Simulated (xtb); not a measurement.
xtb input (GFN2-xTB):

```bash
xtb mol.xyz --gfn 2 --sp --chrg 1 --uhf 1
```
mol.xyz:
```
2

Na    -0.00000000    -0.00000000    -1.12369133
F      0.00000000     0.00000000     1.37340051
```

End of the output:

```
         :::::::::::::::::::::::::::::::::::::::::::::::::::::
         ::                     SUMMARY                     ::
         :::::::::::::::::::::::::::::::::::::::::::::::::::::
         :: total energy              -4.431416627923 Eh    ::
         :: gradient norm              0.004014151238 Eh/a0 ::
         :: HOMO-LUMO gap              5.727928478150 eV    ::
         ::.................................................::
         :: SCC energy                -4.431461275659 Eh    ::
         :: -> isotropic ES            0.185299815586 Eh    ::
         :: -> anisotropic ES         -0.001071566408 Eh    ::
         :: -> anisotropic XC          0.000028983678 Eh    ::
         :: -> dispersion             -0.000202575989 Eh    ::
         :: repulsion energy           0.000044647737 Eh    ::
         :: add. restraining           0.000000000000 Eh    ::
         :: total charge               1.000000000000 e     ::
         :::::::::::::::::::::::::::::::::::::::::::::::::::::

           -------------------------------------------------
          |                Property Printout                |
           -------------------------------------------------

    * Orbital Energies and Occupations

         #    Occupation            Energy/Eh            Energy/eV
      -------------------------------------------------------------
         1        2.0000           -1.0754903             -29.2656
         2        1.9888           -0.7956417             -21.6505
         3        1.5056           -0.7914055             -21.5352
         4        1.5056           -0.7914055             -21.5352 (HOMO)
         5                         -0.5809080             -15.8073 (LUMO)
         6                         -0.3252297              -8.8500
         7                         -0.3252297              -8.8500
         8                         -0.2284927              -6.2176
      -------------------------------------------------------------
                  HL-Gap            0.2104975 Eh            5.7279 eV
             Fermi-level           -0.7387705 Eh          -20.1030 eV

     #   Z          covCN         q      C6AA      α(0)
     1  11 Na       0.483     0.926   347.151    72.433
     2   9 F        0.483     0.074     8.865     3.502

 Mol. C6AA /au·bohr⁶  :        415.717261
 Mol. C8AA /au·bohr⁸  :      48140.202285
 Mol. α(0) /au        :         75.934971

Wiberg/Mayer (AO) data.
largest (>0.10) Wiberg bond orders for each atom

 ---------------------------------------------------------------------------
     #   Z sym  total        # sym  WBO       # sym  WBO       # sym  WBO
 ---------------------------------------------------------------------------
     1  11 Na   0.142 --     2 F    0.142
     2   9 F    0.142 --     1 Na   0.142
 ---------------------------------------------------------------------------

molecular dipole:
                 x           y           z       tot (Debye)
Note: The following floating-point exceptions are signalling: IEEE_DENORMAL
normal termination of xtb
 q only:        0.000       0.000      -1.773
   full:       -0.000       0.000      -2.039       5.183
molecular quadrupole (traceless):
                xx          xy          yy          xz          yz          zz
 q only:       -2.337       0.000      -2.337       0.000       0.000       4.675
  q+dip:       -2.852       0.000      -2.852      -0.000      -0.000       5.705
   full:       -2.207       0.000      -2.207      -0.000       0.000       4.414

           -------------------------------------------------
          | TOTAL ENERGY               -4.431416627923 Eh   |
          | GRADIENT NORM               0.004014151238 Eh/α |
          | HOMO-LUMO GAP               5.727928478150 eV   |
           -------------------------------------------------

------------------------------------------------------------------------
------------------------------------------------------------------------
 total:
 SCF:
```
